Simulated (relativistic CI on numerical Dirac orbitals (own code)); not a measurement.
## Energy levels of Bk30+

Computed by Dirac-Coulomb-Breit CI, separate exchange-only KLI orbitals for each configuration, QED by a radiative potential, unscaled Slater integrals (own radial code, finite nucleus).

Configuration list (outside the closed core [Kr] 4d10): 4f¹⁴5s²5p⁵, 4f¹⁴5s5p⁶, 4f¹⁴5s²5p⁴5d, 4f¹⁴5s5p⁵5d, 4f¹⁴5s²5p⁴5f, 4f¹⁴5s²5p⁴5g, 4f¹⁴5s5p⁵5f, 4f¹³5s²5p⁶, 4f¹⁴5p⁶5d, 4f¹⁴5s²5p⁴6s, 4f¹⁴5s5p⁴5d², 4f¹⁴5s5p⁵5g, 4f¹⁴5s²5p³5d5f, 4f¹⁴5s²5p⁴6p, 4f¹⁴5p⁶5f, 4f¹³5s²5p⁵5d, 4f¹⁴5p⁶6s, 4f¹⁴5s5p⁴5d6s, 4f¹⁴5s5p⁵6s, 4f¹⁴5s²5p⁴6d, 4f¹⁴5s²5p³5f6s, 4f¹⁴5s5p⁵6p, 4f¹⁴5p⁶5g, 4f¹⁴5s²5p⁴6f, 4f¹⁴5s²5p³5d², 4f¹⁴5s²5p²5d³, 4f¹⁴5s5p³5d³, 4f¹⁴5s²5p²5d²5f, 4f¹⁴5s²5p²5d²5g, 4f¹⁴5s5p³5d²5f, 4f¹⁴5s²5p³6s², 4f¹⁴5s²5p²5d6s², 4f¹⁴5s5p³5d6s², 4f¹⁴5s²5p²5f6s², 4f¹⁴5s²5p²5g6s², 4f¹⁴5s5p³5f6s². Double excitations out of closed p, d and f shells are left out; levels of such configurations are missing from the list, as are those of other unlisted configurations, and high levels can miss mixing partners. These lack a partner that the ground configuration has and come out too high: 4f¹⁴5s²5p⁴6s, 4f¹⁴5s5p⁵5g, 4f¹⁴5s²5p⁴6p, 4f¹³5s²5p⁵5d, 4f¹⁴5s5p⁵6s.

The lowest level is 4f¹⁴5s²5p⁵ ²P°3/2, with 99 % of that term; Hund's rules for 4f¹⁴5s²5p⁵ give ²P° with J = 3/2, in agreement.

```tsv
No.	Configuration	Term	J	E (cm⁻¹)	%	Lifetime (s)
1	4f¹⁴5s²5p⁵	²P°	3/2	0	99	
2	4f¹⁴5s²5p⁵	²P°	1/2	772038	99	1.06e-07
3	5p⁴(3P)5d	⁴D	3/2	919869	35	2.89e-10
4	5p⁴(3P)5d	⁴D	5/2	934557	40	3.60e-10
5	5p⁴(3P)5d	⁴P	1/2	936148	47	3.57e-11
6	5p⁴(3P)5d	²F	7/2	947293	34	9.35e-03
7	5p⁴(1S)5d	²D	3/2	993529	64	7.44e-10
8	5p⁴(1D)5d	²F	7/2	1060548	48	3.45e-05
9	5p⁴(3P)5d	⁴F	9/2	1066362	68	5.16e-05
10	5p⁴(3P)5d	²P	1/2	1081776	53	1.16e-11
11	5p⁴(1S)5d	²D	5/2	1138507	54	5.67e-09
12	5p⁴(3P)5d	²P	3/2	1168418	38	1.84e-12
13	5p⁴(3P)5d	²D	5/2	1188836	53	1.26e-12
14	4f¹⁴5s5p⁶	²S	1/2	1441482	84	1.16e-12
15	5p⁴(3P)5d	⁴D	1/2	1663689	80	6.67e-11
16	5p⁴(3P)5d	⁴D	3/2	1690602	34	2.55e-10
17	5p⁴(3P)5d	⁴F	5/2	1712040	48	1.87e-11
18	5p⁴(1D)5d	²G	7/2	1718516	59	1.92e-07
19	5p⁴(3P)5d	²D	5/2	1805181	51	4.27e-13
20	5p⁴(1D)5d	²P	3/2	1805646	48	4.79e-13
21	5p⁴(1D)5d	²S	1/2	1806269	37	3.29e-13
22	5p⁴(3P)5d	⁴D	7/2	1817227	44	1.16e-07
23	5p⁴(3P)5d	²P	3/2	1839789	49	1.92e-11
24	5p⁴(3P)5d	²F	5/2	1849838	47	2.46e-08
25	5p⁴(1D)5d	²G	9/2	1850697	68	1.88e-07
26	5p⁴(1D)5d	²D	5/2	1867609	52	6.51e-11
27	5p³(2P°)5d²(3F)	⁴F°	3/2	1882919	29	4.31e-11
28	5p⁴(1D)5d	²F	7/2	1888868	75	1.67e-07
29	5p³(2P°)5d²(3F)	⁴D°	1/2	1898888	46	1.79e-11
30	5p³(2P°)5d²(3F)	⁴F°	5/2	1899214	25	3.58e-11
```

Energies count from the lowest computed level; ° marks odd parity; lifetimes are radiative, by E1, M1, E2, M2, E3 decay to levels of this space only. Percentages are summed over parent terms; the parents shown are those of the largest component, closed shells are left out there.

The mean weight of the leading LS term, summed over parents, in these 30 levels is 54 %, and that of the leading jj configuration (from the same eigenvectors) 96 %, so jj coupling describes them better and the LS labels are nominal.

At this charge energies of transitions that change n are usually good to better than 1 %, and those within a shell (Δn = 0) to a few per cent.

LS names give the leading component of a level, which can be under half, so a name can repeat, a term be missing and a line seem to break the LS rules.

Cost: the run behind this took 20 s of wall time on one thread of Arm Neoverse V2. The host was shared with other jobs.
